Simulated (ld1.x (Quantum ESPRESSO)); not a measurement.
## Pseudopotential generation for promethium (Pm): TM, PBE, fully relativistic.

| Item | Value |
| --- | --- |
| Element | Pm |
| Generator | ld1.x (Quantum ESPRESSO) 7.5 |
| Type | norm-conserving Troullier–Martins (Kleinman–Bylander form) |
| Functional | PBE |
| Relativity | fully relativistic |
| Frozen core | [Kr] 4d10 5s2 |
| Valence charge | 13 |
| Reference configuration | 4f5 5p6 5d0 6s0 6p0 (charge +2) |
| Partial waves | 5p (bound): rc 2.05 bohr; 5d (bound, empty): rc 2.70 bohr; 4f (bound): rc 1.40 bohr; 6s (bound, empty): rc 2.45 bohr |
| Local potential | the s channel |
| Core correction | a·sin(br)/r model core inside 1.40 bohr |

Open shells are filled in proportion to 2j + 1 (rel_dist='average').

Problem. Does the generator finish with these settings?

Solution. Yes, a potential is produced.

Problem. Estimate the cutoffs (Ry, on a coarse ladder) from which the occupation-weighted sum of valence levels, in a spherical-Bessel basis at the reference potential, stays within 10 and 1 mRy of its value at 400 Ry.

Solution. 180 Ry and 300 Ry.

Problem. Does the potential have ghost states?

Solution. Ghost state, extra bound levels that the all-electron valence spectrum of the same l lacks: s at -8.2 eV. A true bound ghost makes a file unfit for plane-wave use. The logarithmic derivative shows an extra or strongly shifted pseudo pole above the reference energy (s near -0.61 Ry).

Problem. Which valence shell sets the plane-wave cutoff?

Solution. 4f: its level needs 200 Ry to come within 1 mRy, against 30 Ry for 5p.

Its largest configuration-test error is -954 meV (4f4 5p6 5d0 6s0 6p0). 4 of 7 tests not solved or not reliable.

The calculation behind this needed 3 s of wall time on one thread (processor not recorded).
